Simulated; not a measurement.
The technetium ion Tc+, configuration [Ar] 3d10 4s2 4p5 4d6 5s1 (not the ground configuration).

All-electron calculation, scalar-relativistic Kohn-Sham, LDA (Slater exchange, Perdew-Wang correlation), spin-polarised, spherical densities, finite nucleus; open shells are filled with parallel spins first (spin-orbit coupling, left out, can overturn this in heavy ions); Fermi nuclear charge, rms radius 4.4112 fm. Program: a radial shooting solver on a logarithmic mesh with Libxc functionals.

Energy parts (eV):
| part | energy |
|---|---|
| total | -116454.644 |
| kinetic | 120210.825 |
| electron-nucleus | -280388.458 |
| Hartree | 47088.943 |
| exchange-correlation | -3365.954 |

Orbitals (lengths in bohr, moments of r in powers of bohr; <r^-3> diverges for s and p1/2):
1s up: occ. 1; eigenvalue (eV) -20850.79; <r^4> 6.543e-06; <1/r> 44.65; <r> 0.03432
1s down: occ. 1; eigenvalue (eV) -20850.56; <r^4> 6.543e-06; <1/r> 44.66; <r> 0.03432
2s up: occ. 1; eigenvalue (eV) -2984.274; <r^4> 0.001202; <1/r> 10.07; <r> 0.1498
2s down: occ. 1; eigenvalue (eV) -2983.585; <r^4> 0.001202; <1/r> 10.07; <r> 0.1498
2p up: occ. 3; eigenvalue (eV) -2674.074; <r^4> 0.0008594; <r^-3> 2766; <1/r> 9.789; <r> 0.1304
2p down: occ. 3; eigenvalue (eV) -2673.452; <r^4> 0.0008591; <r^-3> 2766; <1/r> 9.790; <r> 0.1304
3s up: occ. 1; eigenvalue (eV) -527.6321; <r^4> 0.06088; <1/r> 3.474; <r> 0.4162
3s down: occ. 1; eigenvalue (eV) -526.9825; <r^4> 0.06067; <1/r> 3.475; <r> 0.4161
3p up: occ. 3; eigenvalue (eV) -425.8023; <r^4> 0.06661; <r^-3> 467.9; <1/r> 3.309; <r> 0.4170
3p down: occ. 3; eigenvalue (eV) -425.0942; <r^4> 0.06627; <r^-3> 468.0; <1/r> 3.310; <r> 0.4167
3d up: occ. 5; eigenvalue (eV) -260.4055; <r^4> 0.07057; <r^-3> 62.66; <1/r> 3.081; <r> 0.3994
3d down: occ. 5; eigenvalue (eV) -259.5483; <r^4> 0.06986; <r^-3> 62.72; <1/r> 3.083; <r> 0.3989
4s up: occ. 1; eigenvalue (eV) -83.9314; <r^4> 2.384; <1/r> 1.301; <r> 1.053
4s down: occ. 1; eigenvalue (eV) -80.2846; <r^4> 2.375; <1/r> 1.306; <r> 1.051
4p up: occ. 3; eigenvalue (eV) -55.8013; <r^4> 3.806; <r^-3> 72.00; <1/r> 1.161; <r> 1.164
4p down: occ. 2; eigenvalue (eV) -52.0727; <r^4> 3.843; <r^-3> 72.54; <1/r> 1.163; <r> 1.163
4d up: occ. 5; eigenvalue (eV) -16.4271; <r^4> 18.89; <r^-3> 5.375; <1/r> 0.8293; <r> 1.615
4d down: occ. 1; eigenvalue (eV) -12.9508; <r^4> 23.93; <r^-3> 5.141; <1/r> 0.8092; <r> 1.673
5s up: occ. 1; eigenvalue (eV) -12.5644; <r^4> 140.2; <1/r> 0.4407; <r> 2.917
5s down: occ. 0; eigenvalue (eV) -10.5970; <r^4> 181.9; <1/r> 0.4146; <r> 3.086

The highest occupied level is 5s up at -12.564 eV. Spin moment in Bohr magnetons: 6. The density falls to 0.001 e/bohr^3 at r = 4.16 bohr. The electron density at the nucleus is 1.018e+05 e/bohr^3 (large components only). Summed over all electrons, <r^2> = 42.64 bohr^2, which gives a Langevin (diamagnetic) susceptibility term of -33.8 x 10^-6 cm^3/mol.

Cost: the run behind this took 0.18 s (wall time) on one thread (processor not recorded).
